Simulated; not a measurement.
Program: an electronic-structure code. Geometries: PBE0-D4/def2-TZVP. ΔE: electronic, gas phase. CBS: MP2 limit from def2 TZ/QZ plus the TZ coupled-cluster correction, frozen cores. Functionals use def2-TZVPP. B3LYP here is the variant with VWN-RPA as its local correlation; programs differ in this. HSE06 is defined as in plane-wave codes. def2 core potentials past Kr. For Sn outer-core shells are correlated without core-valence functions, which leaves a few kJ/mol of doubt a bond. One conformer a species, not always the lowest.

Reaction (formal exchange of groups at the Sn–C bond): `C=C[CH2][SnH3]` + CH₃NH₂ → `N[CH2][SnH3]` + `C=CC`

| level | ΔE (kJ/mol) |
| --- | --- |
| B3LYP-D4 | 12.6 |
| HSE06-D4 | 12.8 |
| BHLYP-D4 | 13.0 |
| PBE | 10.7 |
| BLYP | 9.8 |
| HSE06 | 11.4 |
| MP2/def2-SVP | 13.4 |
| CCSD/def2-TZVPP | 11.9 |

Q: What does CCSD(T)/CBS give? (Best estimate.)

A: Computed: +13.0 kJ/mol. The listed levels differ from it by -0.4, -0.2, 0.0, -2.3, -3.2, -1.6, 0.4, -1.1 kJ/mol.

Largest T1 diagnostic among the species: 0.012.

Leaving LDA and LC-ωPBE aside and taking each functional with its dispersion term where it has one, the values, not all of them listed here, spread over 2.8 kJ/mol, from ωB97X-V to PBE-QIDH.

CCSD(T)/CBS has its own doubt, a few kJ/mol and more with outer-core shells, so smaller differences from it don't rank the levels.

Wall-clock times of runs on species here (7 to 12 atoms): PBE0-D4/def2-TZVPP single point (4 runs), 1.1 to 2.7 s each; B3LYP-D4/def2-TZVPP single point (4 runs), 1.4 to 4.2 s each; wB97X-V/def2-TZVPP single point (4 runs), 2.8 to 8.5 s each; PBE0-D4/def2-TZVP vibrational analysis (4 runs), 25 s to 13 min each. They ran on 2 to 4 threads of Arm Neoverse V2 (where recorded). Some hosts were shared with other jobs. The program was a development build.
